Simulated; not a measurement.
A nudged elastic band was laid between two geometries of AlBFH₅O (9 atoms, charge 0, multiplicity 1).

The calculation used RKS B3LYP-D4/def2-SVP.

* movable images: 9
* climbing image: yes
* spring: 5.0 eV/Å²
* optimiser: quadratic models (default)
* start path: through a guess of the saddle point
* force threshold: 0.05 eV/Å
* iteration limit: 60
* end points: relaxed

First end point:

```xyz
9
Properties=species:S:1:pos:R:3
B 0.125 -0.409 0.174
F -0.720 0.451 0.807
H 1.200 0.009 -0.189
H -0.475 -0.885 -0.942
O 0.212 -1.727 0.968
Al -0.817 -2.518 -0.380
H 0.010 -3.516 -1.271
H -2.333 -2.631 0.034
H -0.034 -1.611 1.896
```

Last end point:

```xyz
9
Properties=species:S:1:pos:R:3
B 0.123 -0.201 -0.462
F -0.017 -0.465 2.340
H 1.272 0.173 -0.452
H -0.785 0.547 -0.745
O -0.146 -1.497 -0.166
Al -0.945 -3.017 -0.324
H -1.152 -3.795 1.026
H -1.313 -3.503 -1.774
H 0.131 -1.080 1.654
```

Problem. Which bonds break or form, and what moves?

Solution. Bonds broken: B1–F2, O5–H9. Bonds formed: F2–H9. AlBFH5O becomes AlBH4O + FH.

Problem. Give the energies along the band, and the barrier.

Solution. The run converged. The highest image is number 6 of 0 to 10, 34.8 kcal/mol above the first end and 8.8 kcal/mol above the last; the last end lies 26.0 kcal/mol above the first. The profile has 2 maxima (images 2, 6) with wells between them (image 3): this band takes more than one step, which may be the mechanism or a detour left from its start path. A vibrational analysis at the climbing image gives one clearly imaginary mode, 909i cm⁻¹: a first-order saddle point. The orbitals stay closed-shell, which can raise the energy where a bond breaks towards radicals; this wasn't checked here.

```json
{"image": "0", "path coordinate (Å)": "0.00", "energy (kcal/mol)": "0.0", "B1–F2 (Å)": "1.36", "O5–H9 (Å)": "0.97", "F2–H9 (Å)": "2.43"}
{"image": "1", "path coordinate (Å)": "1.67", "energy (kcal/mol)": "5.7", "B1–F2 (Å)": "1.36", "O5–H9 (Å)": "0.97", "F2–H9 (Å)": "3.09"}
{"image": "2", "path coordinate (Å)": "3.34", "energy (kcal/mol)": "15.0", "B1–F2 (Å)": "1.38", "O5–H9 (Å)": "0.97", "F2–H9 (Å)": "2.87"}
{"image": "3", "path coordinate (Å)": "5.02", "energy (kcal/mol)": "7.6", "B1–F2 (Å)": "1.54", "O5–H9 (Å)": "0.97", "F2–H9 (Å)": "2.76"}
{"image": "4", "path coordinate (Å)": "6.68", "energy (kcal/mol)": "13.5", "B1–F2 (Å)": "1.41", "O5–H9 (Å)": "0.97", "F2–H9 (Å)": "2.63"}
{"image": "5", "path coordinate (Å)": "8.35", "energy (kcal/mol)": "15.7", "B1–F2 (Å)": "1.38", "O5–H9 (Å)": "0.97", "F2–H9 (Å)": "2.44"}
{"image": "6", "path coordinate (Å)": "10.02", "energy (kcal/mol)": "34.8", "B1–F2 (Å)": "1.66", "O5–H9 (Å)": "1.28", "F2–H9 (Å)": "1.11"}
{"image": "7", "path coordinate (Å)": "10.50", "energy (kcal/mol)": "28.6", "B1–F2 (Å)": "2.11", "O5–H9 (Å)": "1.71", "F2–H9 (Å)": "0.95"}
{"image": "8", "path coordinate (Å)": "10.98", "energy (kcal/mol)": "26.3", "B1–F2 (Å)": "2.55", "O5–H9 (Å)": "1.89", "F2–H9 (Å)": "0.93"}
{"image": "9", "path coordinate (Å)": "11.47", "energy (kcal/mol)": "25.9", "B1–F2 (Å)": "2.72", "O5–H9 (Å)": "1.90", "F2–H9 (Å)": "0.93"}
{"image": "10", "path coordinate (Å)": "11.96", "energy (kcal/mol)": "26.0", "B1–F2 (Å)": "2.82", "O5–H9 (Å)": "1.89", "F2–H9 (Å)": "0.93"}
```

Problem. What is the geometry of the highest image?

Solution. 
```xyz
9
Properties=species:S:1:pos:R:3:forces:R:3
B -0.126 -0.141 0.105 0.00 0.00 0.00
F 0.510 -0.102 1.635 0.00 0.00 0.00
H 0.755 0.177 -0.658 0.00 0.00 0.00
H -1.167 0.470 0.133 0.00 0.00 0.00
O -0.262 -1.618 0.321 0.00 0.00 0.00
Al -0.792 -3.086 -0.424 0.00 0.00 0.00
H -0.624 -4.375 0.464 0.00 0.00 0.00
H -1.379 -3.006 -1.881 0.00 0.00 0.00
H 0.253 -1.157 1.402 0.00 0.00 0.00
```

Run time: 8.9 min on 2 threads of AMD EPYC 7R43 64-Core Processor (Zen 3) (shared host), peak memory 0.17 GiB.
